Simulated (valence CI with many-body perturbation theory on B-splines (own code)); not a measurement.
# Ds²⁸⁺: key properties

Calculated by relativistic CI+MBPT: four valence electrons over a frozen Dirac-Fock core [Xe] 4f14 5d10, a basis of 7 s, 7 p, 7 d, 7 f, 4 g, 2 h functions for each j, with the one-electron correlation potential Σ1 (screened to all orders), the two-electron term Σ2, the three-electron term Σ3, Breit, model QED; selected single and double excitations, second order for the rest, scaled by the run's own slope (own B-spline code, finite nucleus).

No measured spectrum was set against this ion. As an estimate, large intervals hold to a few tenths of a per cent, small ones and those within an open d or f shell to about a per cent. The start configuration was taken from a lighter ion of the sequence.

Levels are named by their leading jj configuration (3d3/2^4 stands for four electrons in 3d with j = 3/2), which in mixed levels can hold well under half, so a name can repeat and another be missing.

Rates and lifetimes use the calculated energies. Strong lines usually hold to 10 to 20 %, long lifetimes can be off by a factor of two.

What is the ground level?

(5f5/2^4) J=4, composition 45 % 5f4 5I + 36 % 5f4 3H + 7 % 5f4 1G, g = 0.753.

What is the ionisation energy?

743.68 eV.

How well does LS coupling describe the low levels?

Among the lowest 20 levels the leading LS term, summed over configurations, holds 47 % on average. For single configurations the figures are 46 % in LS and 93 % in jj coupling. Terms mix most in the J = 3 level at 65702 cm⁻¹, where the leading one holds 28 %.

Name the longest-lived excited levels whose lifetime is computed, and their main decay.

(5f5/2^4) J=2 at 19777 cm⁻¹ lives 117 s, mostly by E2 to (5f5/2^4) J=4; (5f5/2^3 5f7/2) J=8 at 71693 cm⁻¹ lives 3.42 s, mostly by M1 to (5f5/2^3 5f7/2) J=7; (5f5/2^3 5f7/2) J=7 at 68539 cm⁻¹ lives 484 ms, mostly by M1 to (5f5/2^3 5f7/2) J=6.

Where does the other parity begin?

At (5f5/2^3 6s) J=4, 14653 cm⁻¹.

Cost: the calculation behind this took 3 min (wall time) on one thread of Intel Xeon at 2.3 GHz. The host was shared with other jobs.
